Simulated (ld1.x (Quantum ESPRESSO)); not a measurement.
**Scattering properties, PAW potential for Np**

```
Element                 : Np
Generator               : ld1.x (Quantum ESPRESSO) 7.5
Type                    : PAW
Functional              : PBE
Relativity              : scalar-relativistic
Frozen core             : [Rn]
Valence charge          : 7
Reference configuration : 5f4 6d1 7s1 7p0 (charge +1)
Partial waves           : 7s (bound): rcut 3.05, rcutus 3.45 bohr; 7s channel at 1.8 Ry: rcut 3.05, rcutus 3.45 bohr; 7p (bound, empty): rcut 2.80, rcutus 3.25 bohr; 7p channel at 1.7 Ry: rcut 2.80, rcutus 3.25 bohr; 6d (bound): rcut 1.85, rcutus 2.60 bohr; 6d channel at 2.55 Ry: rcut 1.85, rcutus 2.60 bohr; 5f (bound): rcut 0.85, rcutus 1.10 bohr; 5f channel at 0.75 Ry: rcut 0.85, rcutus 1.10 bohr
Local potential         : all-electron potential smoothed inside 3.35 bohr (lloc = -2)
Core correction         : a·sin(br)/r model core, default radius (ld1.x builds one for every PAW set, though the input has nlcc=.false.)
Augmentation charge     : PSQ, inside the norm-conserving radii
```

The phase is arctan(r·u′/u) with u = r·R(r), unwrapped; energies in Ry, scanned from -3 to 5 Ry. A pole is an energy at which the radial function vanishes at the test radius. The pseudo phase is shifted by a multiple of π to meet the all-electron one at the reference energy, and phase errors are pseudo minus all-electron; the curves can meet again beyond the range given. Levels narrower than the energy grid can be missing from the lists of poles.

For each channel, where are the poles, and over which energies does the pseudopotential scatter like the atom?

```csv
channel,radius (bohr),reference energy (Ry),"poles, all-electron","poles, pseudo",unbroken range about the reference energy with phases within 0.05 rad,phase error 1 Ry above the reference energy (rad)
s,3.76,-0.69,0.30,"0.30, 4.37",below 4.5,-0.001
p,3.76,-0.40,"-2.18, 1.44","-2.89, 1.44",-2.0 to 3.3,-0.001
d,3.76,-0.58,"-0.22, 3.26","-0.22, 3.26",the whole range,+0.001
f,3.76,-0.77,"-0.74, 1.90","-0.74, 1.92",below 3.1,+0.001
```

Note: ghost state, extra bound levels that the all-electron valence spectrum of the same l lacks: p at -40.1 eV. A true bound ghost makes a file unfit for plane-wave use.

Phases in the d channel:

| E (Ry) | all-electron | pseudo |
| --- | --- | --- |
| -3.00 | 1.399 | 1.399 |
| -2.76 | 1.390 | 1.390 |
| -2.52 | 1.379 | 1.379 |
| -2.28 | 1.365 | 1.365 |
| -2.04 | 1.347 | 1.347 |
| -1.80 | 1.323 | 1.323 |
| -1.56 | 1.288 | 1.288 |
| -1.32 | 1.233 | 1.233 |
| -1.08 | 1.120 | 1.120 |
| -0.84 | 0.750 | 0.750 |
| -0.60 | -0.879 | -0.879 |
| -0.36 | -1.465 | -1.465 |
| -0.12 | -1.622 | -1.621 |
| 0.12 | -1.711 | -1.711 |
| 0.36 | -1.792 | -1.791 |
| 0.60 | -1.893 | -1.892 |
| 0.84 | -2.062 | -2.060 |
| 1.08 | -2.453 | -2.450 |
| 1.32 | -3.397 | -3.392 |
| 1.56 | -4.115 | -4.113 |
| 1.80 | -4.381 | -4.380 |
| 2.04 | -4.504 | -4.504 |
| 2.28 | -4.576 | -4.576 |
| 2.52 | -4.623 | -4.623 |
| 2.76 | -4.659 | -4.659 |
| 3.00 | -4.687 | -4.687 |
| 3.24 | -4.711 | -4.711 |
| 3.48 | -4.733 | -4.733 |
| 3.72 | -4.754 | -4.754 |
| 3.96 | -4.776 | -4.775 |
| 4.20 | -4.800 | -4.799 |
| 4.44 | -4.829 | -4.827 |
| 4.68 | -4.865 | -4.862 |
| 4.92 | -4.917 | -4.910 |

The phases are scanned on a grid, which can step over a narrow ghost, so a range of agreement may be shorter than given.

The run behind this took 1.6 s on one thread (processor not recorded).
